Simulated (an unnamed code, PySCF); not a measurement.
Species: CHO (charge 0, doublet). 
Coordinates optimised at B3LYP-D3(BJ)/def2-TZVP (unnamed code):
SMILES: [CH][O]
```xyz
3

C     -0.0532    -0.0464    -0.5816
O     -0.0624     0.0024     0.5892
H      0.8184     0.2590    -1.2239
```
Charge 0, spin multiplicity 2.

Wanted: vertical ionisation energy (to the singlet state of charge +1; each state is the SCF solution reached for its spin; for the singlet the Hartree-Fock reference is unstable and T1 is 0.023), in eV. Correlated levels leave the core frozen; radicals and triplets are spin-unrestricted; no spin-orbit term is included. No relativistic terms. CBS(X,Y): correlation extrapolated as X^-3; Hartree-Fock from the larger set. [CCSD(T)-MP2]/basis is that difference in the basis named.

```
level                                                          program  vertical ionisation energy (eV)  minus last row
-------------------------------------------------------------  -------  -------------------------------  --------------
HF/def2-SVPD                                                   unnamed                             9.60            0.33
HF/def2-QZVPPD                                                 unnamed                             9.54            0.27
PBE/def2-TZVPD                                                 unnamed                             9.45            0.18
MP2/aug-cc-pVTZ                                                unnamed                             8.97           -0.30
MP2/CBS(aug-cc-pVTZ,aug-cc-pVQZ)                               unnamed                             9.04           -0.23
RI-MP2/CBS(def2-TZVPPD,def2-QZVPPD)                            unnamed                             9.03           -0.24
SCS-MP2/aug-cc-pVQZ                                            unnamed                             8.99           -0.28
CCSD/def2-SVPD                                                 unnamed                             9.16           -0.11
CCSD(T)/aug-cc-pVDZ                                            unnamed                             9.04           -0.23
CCSD(T)/def2-SVPD                                              unnamed                             9.05           -0.22
CCSD(T)/aug-cc-pVTZ                                            unnamed                             9.20           -0.07
CCSD(T)/def2-QZVPPD                                            unnamed                             9.23           -0.04
RI-MP2/CBS(def2-TZVPPD,def2-QZVPPD)+[CCSD(T)-MP2]/def2-TZVPPD  unnamed                             9.25           -0.02
RI-MP2/CBS(aug-cc-pVTZ,aug-cc-pVQZ)+[CCSD(T)-MP2]/aug-cc-pVQZ  unnamed                             9.27            0.00
CCSD(T)/CBS(aug-cc-pVTZ,aug-cc-pVQZ)                           unnamed                             9.27            0.00
```

For comparison, minus the highest occupied orbital energy (PySCF): 4.95 eV at M06-L/def2-TZVPD, 5.72 eV at TPSSh/def2-TZVPD, 10.67 eV at HF/def2-TZVPD.
